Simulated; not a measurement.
Results of a calculation; reference values are marked as such.
Hf2+, configuration [Xe] 4f14 5d1 6s1 (not the ground configuration). Code: a radial shooting solver on a logarithmic mesh with Libxc functionals. Model: Dirac Kohn-Sham, LDA (Slater exchange, Perdew-Wang correlation), spin-unpolarised, spherical densities, point nucleus; open shells fill j = l - 1/2 first.

Spin-orbit splittings of the eigenvalues, e(l+1/2) - e(l-1/2), with zeta = 2 splitting/(2l+1) and mean radii in bohr:

shell  occ.  splitting (eV)  zeta (eV)  <r> j=l-1/2  <r> j=l+1/2
2p        6            1191      793.8      0.06614      0.07387
3p        6           255.1      170.1       0.1982       0.2126
3d       10           55.68      22.27       0.1864       0.1908
4p        6           58.60      39.06       0.4747       0.5079
4d       10           10.73      4.292       0.5288       0.5404
4f       14           1.750     0.5001       0.6684       0.6808
5p        6           7.969      5.312        1.257        1.363
5d        1          0.6305     0.2522        2.011        2.067
6p        0           1.000     0.6670        3.448        3.665

Timing: the calculation behind this needed 0.28 s (wall time) on one thread of Arm Neoverse N1. The host was shared, so the time is rough.
